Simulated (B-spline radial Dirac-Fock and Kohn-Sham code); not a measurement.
## Ds⁸³⁺: scattering cross sections and density moments

System: Ds⁸³⁺, configuration [Ar] 3d9 (predicted ground configuration).

The computed values come from a radial finite-basis atomic code: configuration-average Dirac-Fock orbitals.

| Property | Result |
| --- | --- |
| Sum of ⟨r⟩ | 2.205 bohr |
| Sum of ⟨r²⟩ | 0.2539 bohr² |
| Sum of ⟨1/r⟩ | 875.06 per bohr |
| Langevin diamagnetic susceptibility | -0.201 × 10⁻⁶ cm³/mol |
| Lamb shielding (α²/3)Σ⟨1/r⟩ | 15530 ppm |

Coherent scattering is the Thomson cross section weighted by f₀², without anomalous dispersion; incoherent scattering is Klein-Nishina weighted by S. The Lamb formula is the non-relativistic shielding expression. Electron correlation is left out. A dash stands where the photon energy is too low for the impulse approximation behind that column.

| hν (keV) | coherent (b) | incoherent (b) | incoherent per electron (b) |
| --- | --- | --- | --- |
| 1 | 484.7 | – | – |
| 2 | 484.1 | – | – |
| 10 | 463.9 | – | – |
| 20 | 409.2 | – | – |
| 30 | 339.8 | – | – |
| 50 | 217.8 | – | – |
| 500 | 6.550 | 6.908 | 0.256 |
| 1000 | 1.854 | 5.402 | 0.200 |
